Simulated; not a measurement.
A made-up structure of C2H2OSe, singlet:

C1  (-0.200, 0.251, -0.584)
C2  (0.050, 0.287, 0.728)
Se3  (0.635, -1.515, 0.670)
O4  (0.126, -1.000, -1.029)
H5  (1.206, -2.759, 1.308)
H6  (-0.032, 1.012, 1.518)
(Å)

It is relaxed with PBE-D4/def2-SVP and then PBE0-D4/def2-TZVP. Atoms count as bonded within 1.22 times the sum of their covalent radii (H–H: 0.88 Å). The end point is not checked to be a true minimum.

**Question.** Does its bonding change? (A judgement: the text doesn't fix the answer.)

**Answer.** By the calculation: Yes. Formed: none; broken: C1–Se3, Se3–O4.

Where it ends: The first stage lowers the energy by 5.42 eV in 17 steps. It ends as C₂H₂OSe ([O][C][CH][SeH]):
C1  (0.013, -0.041, -0.565)
C2  (0.008, -0.259, 0.728)
Se3  (0.224, -2.066, 1.259)
O4  (0.021, 0.128, -1.707)
H5  (1.686, -2.027, 1.465)
H6  (-0.166, 0.541, 1.431)
(Å)

Labels in which every atom is bracketed show which atoms are joined, not bond orders.

For scale, one of the runs: PBE0-D4/def2-TZVP relaxation, 153 basis functions, launched by `dft run in.yaml --threads 2 --pin off --events-out ev --progress --plain --max-ram 4352MiB`. The run took about 29 s on 2 CPU threads of an Arm Neoverse V1 (shared host).
